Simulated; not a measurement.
Isomers of C4H12Be2O2 (singlet), relaxed with PBE-D4/def2-SVP; total energies from the program at PBE-QIDH/def2-TZVP.

```json
{"isomer": "A", "description": "(MeBe-mu-OMe)2 (C4H12Be2O2)", "energy (Eh)": "-339.42850"}
{"isomer": "B", "description": "(EtBe-mu-OH)2 (C₄H₁₂Be₂O₂)", "energy (Eh)": "-339.45218"}
```

Correlated methods freeze 6 core orbitals.

Problem. Work out the relative energies (1 Eh = 2625.5 kJ/mol) and the Boltzmann populations at 800 K from electronic energies alone (R = 8.314 J/mol/K).

Solution. ΔE: A 62.2, B 0.0 kJ/mol. RT = 6.65 kJ/mol. Factors exp(−ΔE/RT): A 8.67e-05, B 1; sum 1.000. Populations: A 0.0 %, B 100.0 %. Zero-point energy, vibrational entropy and symmetry numbers are left out and can shift these; an error of 4 kJ/mol changes a ratio by a factor of 1.8. Over the other density-functional and correlated levels in def2 sets, the gap between B and A ranges from 43 to 64 kJ/mol.

Two timed runs behind this (inputs of 20 atoms) took 11 s of wall time each, on 4 threads of Arm Neoverse V1. Launch command: `dft run in.yaml --threads 4 --pin off --events-out ev --progress --plain --max-ram 4787MiB`. The hosts were shared, and the program was a development build.
